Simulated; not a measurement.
Reactions of C$_{3}$H$_{10}$Si$_{2}$ (`CC=C([SiH3])[SiH3]`).

Computed with an electronic-structure code on PBE0-D4/def2-TZVP structures; ΔE is electronic, products minus reactants. CBS: MP2 limit from def2 TZ/QZ plus the TZ coupled-cluster correction, frozen cores. This one scheme is used for every species. Double bonds are as drawn, so ΔE can hold a change between cis and trans. Functionals use def2-TZVPP. Triplets are unrestricted, without spin–orbit coupling. Elements past krypton have def2 core potentials. For Sn outer-core shells are correlated without core-valence functions, which leaves a few kJ/mol of doubt a bond. Each species was taken in one conformer, which may not be the lowest.

```json
{"reaction": "`CC=C([SiH3])[SiH3]` → `C[SiH]1C[SiH2]C1`", "B2PLYP (eV)": "-1.33", "PBE-D4 (eV)": "-1.47", "PBE0-D4 (eV)": "-1.57", "ωB97M-V (eV)": "-1.51"}
{"reaction": "`CC=C([SiH3])[SiH3]` → `CC1([SiH3])C[SiH2]1`", "B2PLYP (eV)": "0.48", "PBE-D4 (eV)": "0.30", "PBE0-D4 (eV)": "0.28", "ωB97M-V (eV)": "0.35"}
{"reaction": "`CC=C([SiH3])[SiH3]` + H₂ → `C=C([SiH3])[SiH3]` + CH₄", "B2PLYP (eV)": "-0.65", "PBE-D4 (eV)": "-0.52", "PBE0-D4 (eV)": "-0.55", "ωB97M-V (eV)": "-0.59"}
{"reaction": "`CC=C([SiH3])[SiH3]` + `CC(O)CO` → `CC([SiH3])CO` + `C/C=C(\\O)[SiH3]`", "B2PLYP (eV)": "0.23", "PBE-D4 (eV)": "0.15", "PBE0-D4 (eV)": "0.20", "ωB97M-V (eV)": "0.23"}
{"reaction": "`CC=C([SiH3])[SiH3]` + `B1CN1` → `CN1BC1` + `C=C([SiH3])[SiH3]`", "B2PLYP (eV)": "0.21", "PBE-D4 (eV)": "0.26", "PBE0-D4 (eV)": "0.27", "ωB97M-V (eV)": "0.27"}
{"reaction": "`CC=C([SiH3])[SiH3]` → `C=C([SiH3])[SiH3]` + `[CH2]` (triplet)", "B2PLYP (eV)": "4.52", "PBE-D4 (eV)": "4.74", "PBE0-D4 (eV)": "4.65", "ωB97M-V (eV)": "4.66"}
{"reaction": "`CC=C([SiH3])[SiH3]` + H₂O → `C/C=C(\\O)[SiH3]` + SiH₄", "B2PLYP (eV)": "0.66", "PBE-D4 (eV)": "0.65", "PBE0-D4 (eV)": "0.71", "ωB97M-V (eV)": "0.71"}
{"reaction": "`CC=C([SiH3])[SiH3]` + `O[CH2][SnH2][SH]` → `[SiH3][CH2][SnH2][SH]` + `C/C=C(\\O)[SiH3]`", "B2PLYP (eV)": "-0.41", "PBE-D4 (eV)": "-0.37", "PBE0-D4 (eV)": "-0.41", "ωB97M-V (eV)": "-0.43"}
{"reaction": "`CC=C([SiH3])[SiH3]` → `C=C(C)[SiH2][SiH3]`", "B2PLYP (eV)": "0.05", "PBE-D4 (eV)": "-0.06", "PBE0-D4 (eV)": "-0.03", "ωB97M-V (eV)": "0.08"}
{"reaction": "`CC=C([SiH3])[SiH3]` + `C/N=C(\\C)O` → `C/N=C(\\C)[SiH3]` + `C/C=C(\\O)[SiH3]`", "B2PLYP (eV)": "0.85", "PBE-D4 (eV)": "0.84", "PBE0-D4 (eV)": "0.90", "ωB97M-V (eV)": "0.88"}
```

(1) Give the CCSD(T)/CBS values in the same order. (Estimate.)

Largest T1 diagnostic: 0.013, for `B1CN1`.

Answers

(1) Computed: -1.42, 0.40, -0.59, 0.26, 0.25, 4.63, 0.81, -0.42, 0.04, 0.85 eV.

Wall-clock times of runs on species here (2 to 15 atoms): B97M-V/def2-TZVPP single point (10 runs), 0.15 to 14 s each; PBE-D4/def2-TZVPP single point (19 runs), 0.1 to 3.9 s each; PBE0-D4/def2-TZVPP single point (19 runs), 0.05 to 4.9 s each; PBE0-D4/def2-TZVP vibrational analysis (10 runs), 0.15 s to 4.9 min each; PBE0-D4/def2-TZVP relaxation (19 runs), 0.15 to 82 s each; CCSD(T)/def2-TZVPP single point (19 runs), 0.1 s to 21 min each. They ran on 2 to 4 threads of various AMD EPYC, Arm Neoverse and Intel Xeon processors (where recorded). Some hosts were shared with other jobs. The program was a development build.
